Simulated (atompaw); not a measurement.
## Plane-wave convergence, PAW (atompaw) potential for dysprosium (Dy)

atompaw 4.2.0.5 input, output lines left out:

```
Dy 66
GGA-PBE scalarrelativistic loggrid 2001 logderivrange -6 5 276
6 6 5 4 0 0
6 0 1
6 1 0
5 2 1
4 3 9
0 0 0
c
c
c
c
v
v
c
c
c
v
v
c
c
v
c
3
2.25 1.90 2.15 1.80
n
n
y
-0.05
n
y
0.05
n
custom polynom vanderbiltortho sinc
4 -0.5 vpsmatchnc
1.60
2.25
1.95
2.25
1.95
2.25
2.15
```

The pseudo-atom Hamiltonian at the reference potential is diagonalised in spherical Bessel functions j_l(qr) that vanish at 20 bohr, with q² up to the cutoff. All-electron valence levels (Ry): 5s -4.3576, 6s -0.7008, 5p -2.5699, 6p -0.4274, 5d -0.6079.

**Question.** How do the lowest levels (Ry) of each channel move with the cutoff, and are there ghosts?

**Answer.**

```json
{"cutoff (Ry)": "8", "s #1": "-4.3388", "s #2": "-0.6980", "s #3": "-0.2144", "p #1": "-2.2708", "p #2": "-0.4099", "d #1": "-0.2688", "f #1": "-0.0766", "f #2": "0.0172", "Σ f·Δε (mRy)": "2174.4"}
{"cutoff (Ry)": "10", "s #1": "-4.3518", "s #2": "-0.7004", "s #3": "-0.2150", "p #1": "-2.4543", "p #2": "-0.4224", "d #1": "-0.4383", "f #1": "-0.0766", "f #2": "0.0172", "Σ f·Δε (mRy)": "875.5"}
{"cutoff (Ry)": "15", "s #1": "-4.3533", "s #2": "-0.7007", "s #3": "-0.2151", "p #1": "-2.5663", "p #2": "-0.4273", "d #1": "-0.5960", "f #1": "-0.0767", "f #2": "0.0171", "Σ f·Δε (mRy)": "42.5"}
{"cutoff (Ry)": "18", "s #1": "-4.3550", "s #2": "-0.7008", "s #3": "-0.2151", "p #1": "-2.5692", "p #2": "-0.4273", "d #1": "-0.6068", "f #1": "-0.0767", "f #2": "0.0171", "Σ f·Δε (mRy)": "11.1"}
{"cutoff (Ry)": "25", "s #1": "-4.3571", "s #2": "-0.7008", "s #3": "-0.2151", "p #1": "-2.5695", "p #2": "-0.4274", "d #1": "-0.6078", "f #1": "-0.0767", "f #2": "0.0171", "Σ f·Δε (mRy)": "3.8"}
{"cutoff (Ry)": "30", "s #1": "-4.3575", "s #2": "-0.7008", "s #3": "-0.2151", "p #1": "-2.5698", "p #2": "-0.4274", "d #1": "-0.6078", "f #1": "-0.0767", "f #2": "0.0171", "Σ f·Δε (mRy)": "1.5"}
{"cutoff (Ry)": "40", "s #1": "-4.3575", "s #2": "-0.7008", "s #3": "-0.2152", "p #1": "-2.5699", "p #2": "-0.4274", "d #1": "-0.6079", "f #1": "-0.0767", "f #2": "0.0171", "Σ f·Δε (mRy)": "0.4"}
{"cutoff (Ry)": "45", "s #1": "-4.3576", "s #2": "-0.7008", "s #3": "-0.2152", "p #1": "-2.5699", "p #2": "-0.4274", "d #1": "-0.6079", "f #1": "-0.0767", "f #2": "0.0171", "Σ f·Δε (mRy)": "0.2"}
{"cutoff (Ry)": "400", "s #1": "-4.3576", "s #2": "-0.7008", "s #3": "-0.2152", "p #1": "-2.5699", "p #2": "-0.4274", "d #1": "-0.6079", "f #1": "-0.0767", "f #2": "0.0171", "Σ f·Δε (mRy)": "0.0"}
```

Result: no extra level below or beside the all-electron valence levels (s, p, d, f tested); 10 mRy is reached at 21 Ry and 1 mRy at 35 Ry.

The atompaw run behind this took 16 s on one thread (processor not recorded).
